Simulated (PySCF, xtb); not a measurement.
trans-1,3,3,3-tetrafluoropropene cation (C₃H₂F₄), SMILES FC(F)(/C=C/F)F (connectivity only; charge and spin as stated), charge +1, multiplicity 2.

Harmonic wavenumbers (cm⁻¹) from GFN2-xTB (xtb) at its own minimum, in rising order: 65, 143, 156, 321, 357, 374, 485, 498, 601, 746, 802, 857, 900, 1084, 1126, 1178, 1194, 1240, 1441, 2872, 2919.

Task: What does PBE0-D3(BJ)/def2-SVP (PySCF) give at its own minimum? (Estimate from the structure and the level; the computed values follow.)

Result: 45, 142, 178, 340, 368, 412, 542, 566, 715, 789, 911, 965, 1182, 1262, 1284, 1313, 1325, 1396, 1640, 3192, 3199. Paired by order, the mean absolute difference is 117 cm⁻¹ and the zero-point energies are 27.7 and 31.1 kcal/mol.
